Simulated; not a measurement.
BCl2Me (CH₃BCl₂). Total charge 0; singlet. Geometry PBE-D4/def2-SVP; atoms count from 1.

```
atom   x (Å)   y (Å)   z (Å)
  B1   0.450   0.662  -0.058
 Cl2  -0.124   2.203   0.588
 Cl3   2.082   0.618  -0.731
  C4  -0.439  -0.622   0.008
  H5  -0.296  -1.082   1.012
  H6  -0.153  -1.386  -0.741
  H7  -1.520  -0.392  -0.077
```

(1) Estimate the Mulliken populations from the PBE0/def2-TZVP orbitals of the program.

(2) And the Mayer bond orders between bonded heavy atoms (over 0.3)?

## Answers

(1) 
| atom | charge (e) |
| --- | --- |
| B1 | 0.19 |
| Cl2 | -0.12 |
| Cl3 | -0.11 |
| C4 | -0.42 |
| H5 | 0.16 |
| H6 | 0.15 |
| H7 | 0.15 |
Mulliken values and Mayer orders depend strongly on the basis.

(2) B1–Cl2 1.31 (1.77 Å); B1–Cl3 1.31 (1.77 Å); B1–C4 1.07 (1.56 Å).
